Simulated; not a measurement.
Results of a calculation; reference values are marked as such.
All-electron atom: Th X in [Hg] 6p1. Level of theory: non-relativistic Kohn-Sham, LDA (Slater exchange, Perdew-Wang correlation), spin-unpolarised, spherical densities, point nucleus; relativity is left out, which matters for an element this heavy (a radial shooting solver on a logarithmic mesh with Libxc functionals).

Normalised radial functions P(r) = r R(r), r in bohr:

```
   r/bohr * 5d (the largest magnitude, 1.22, reaches the edge; | marks zero)
 0.001773                             *
 0.002365                             *
 0.003179                             *
  0.00424                             *
 0.005656                             *
 0.007543                             *
  0.01014                             *
  0.01353                             *
  0.01804                             |*
  0.02406                             | *
  0.03235                             |  *
  0.04315                             |    *
  0.05755                             |       *
  0.07676                             |         *
   0.1032                             |         *
   0.1376                             |    *
   0.1836                         *   |
   0.2448                *            |
   0.3292               *             |
   0.4391                            *|
   0.5856                             |                *
    0.781                             |                          *
     1.05                             |                      *
    1.401                             |           *
    1.868                             |   *
    2.491                             |*
     3.35                             *
    4.468                             *
```

5d: eigenvalue -204.97 eV, 2 radial nodes at r = 0.164, 0.446 bohr, <r> = 0.907 bohr, 90 % of the charge inside 1.31 bohr.

Run time: the run behind this took 0.13 s of wall time on one thread (processor not recorded).
